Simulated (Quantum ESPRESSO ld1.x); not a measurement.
Values are calculated unless marked as measured or tabulated.
Problem. Th3+, configuration [Rn] 5f1 (the NIST ground configuration). Code: ld1.x of Quantum ESPRESSO 7.5. Model: scalar-relativistic Kohn-Sham, revPBE, spin-unpolarised, spherical densities, point nucleus. Some entries of the table are withheld. Estimate them.

| orbital | occ. | eigenvalue (hartree) | <r^2> (bohr^2) | r(max) (bohr) |
|---|---|---|---|---|
| 1s | 2 | -4045.5288 | 0.0002779 | 0.008436 |
| 2s | 2 | -750.7099 | 0.004166 | 0.04990 |
| 2p | 6 | -627.9599 | 0.003689 | 0.04243 |
| 3s | 2 | -188.6339 | 0.02669 | 0.1411 |
| 3p | 6 | -154.3798 | 0.02843 | 0.1434 |
| 3d | 10 | -123.7584 | 0.02364 | 0.1171 |
| 4s | 2 | -47.9164 | 0.1240 | 0.3148 |
| 4p | 6 | -36.7234 | 0.1442 | (1) |
| 4d | 10 | -25.1465 | 0.1581 | 0.3390 |
| 4f | 14 | -12.7508 | 0.1610 | 0.2963 |
| 5s | 2 | -11.0568 | 0.5436 | 0.6597 |
| 5p | 6 | -7.6538 | 0.6926 | 0.7329 |
| 5d | 10 | -4.0001 | 0.9871 | 0.8350 |
| 6s | 2 | -2.3925 | 2.654 | 1.420 |
| 6p | 6 | -1.5736 | 3.903 | 1.689 |
| 5f | 1 | -0.8321 | 3.029 | 1.166 |
| 6d | 0 | (2) | 8.024 | 2.299 |
| 7s | 0 | -0.7686 | 13.03 | 3.218 |

Solution. 
(1) 4p r(max) (bohr): 0.3356
(2) 6d eigenvalue (hartree): -0.7872

The calculation behind this took 1.9 s of wall time on one thread (processor not recorded).
